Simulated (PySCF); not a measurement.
# Highest orbital energy against ionisation energy along the halogens

Calculated with PySCF 2.14, no spin-orbit coupling. Each cell gives −ε(HOMO) / ΔSCF in eV; NIST values include spin-orbit coupling, (s) semi-empirical, (t) theoretical.

```
                           species              UHF              LDA              PBE             PBE0           r2SCAN  NIST (lowest levels)
 F²⁺ (x2c-QZVPPall, spin-free X2C)  63.884 / 62.252  51.603 / 63.180  51.564 / 62.851  54.818 / 62.929  52.803 / 63.162            62.708 (s)
Cl²⁺ (x2c-QZVPPall, spin-free X2C)  39.693 / 38.955  33.030 / 39.659  33.085 / 39.570  34.945 / 39.654  33.763 / 39.814       39.8 ± 0.11 (s)
Br²⁺ (x2c-QZVPPall, spin-free X2C)  35.211 / 34.644  29.470 / 35.304  29.431 / 35.117  31.092 / 35.229  30.044 / 35.446        34.871 ± 0.019
 I²⁺ (x2c-QZVPPall, spin-free X2C)  30.327 / 29.861  25.566 / 30.506  25.488 / 30.292  26.912 / 30.408  26.003 / 30.561         29.57 ± 0.025
At²⁺ (x2c-QZVPPall, spin-free X2C)  28.668 / 28.240  24.189 / 28.863  24.079 / 28.623  25.435 / 28.744  24.578 / 28.875      26.58 ± 0.05 (s)
```

Q: How far is −ε(HOMO) from ΔSCF on average for each method, and why?

A: UHF 0.77 eV; LDA -6.73 eV; PBE -6.56 eV; PBE0 -4.75 eV; r2SCAN -6.13 eV. Hartree-Fock orbital energies lack relaxation and so exceed the ΔSCF value; semilocal functionals have convex E(N) from self-interaction, so their HOMO lies far too high; exact exchange moves hybrids part of the way back.
